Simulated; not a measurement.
Fr41+, configuration [Kr] 4d10.

Calculated with a radial shooting solver on a logarithmic mesh with Libxc functionals: non-relativistic Kohn-Sham, LDA (Slater exchange, Perdew-Wang correlation), spin-unpolarised, spherical densities, point nucleus; relativity is left out, which matters for an element this heavy.

Energy parts (hartree):
total: -21453.7146
kinetic: 21449.3642
electron-nucleus: -47786.5690
Hartree: 5199.0288
exchange-correlation: -315.5387

Orbitals (lengths in bohr, moments of r in powers of bohr; r(max) is where P^2 peaks; r(90%) holds 90 % of the orbital's charge):
orbital  occ.  eigenvalue (hartree)   r(max)  r(90%)      <r>       <r^4>
1s          2             -3347.617  0.01155  0.0309  0.01740   4.116e-07
2s          2             -626.4025  0.06261   0.112  0.07298  0.00006507
2p          6             -607.0122  0.04847  0.0993  0.06158  0.00004046
3s          2             -201.5970   0.1693   0.263   0.1810    0.002042
3p          6             -192.4210   0.1588   0.255   0.1718    0.001775
3d         10             -175.3228   0.1241   0.229   0.1493    0.001141
4s          2             -88.85127   0.3566   0.514   0.3642     0.03066
4p          6             -84.69099   0.3518   0.514   0.3607     0.03038
4d         10             -77.15069   0.3353   0.509   0.3495     0.02849
5s          0             -49.72131   0.6450   0.872   0.6304      0.2615
5p          0             -47.72860   0.6491   0.882   0.6344      0.2724

The highest occupied level is 4d at -2099.4 eV. Virial ratio -V/T = 2.00020.

The calculation behind this took 0.12 s (wall time) on one thread (processor not recorded).
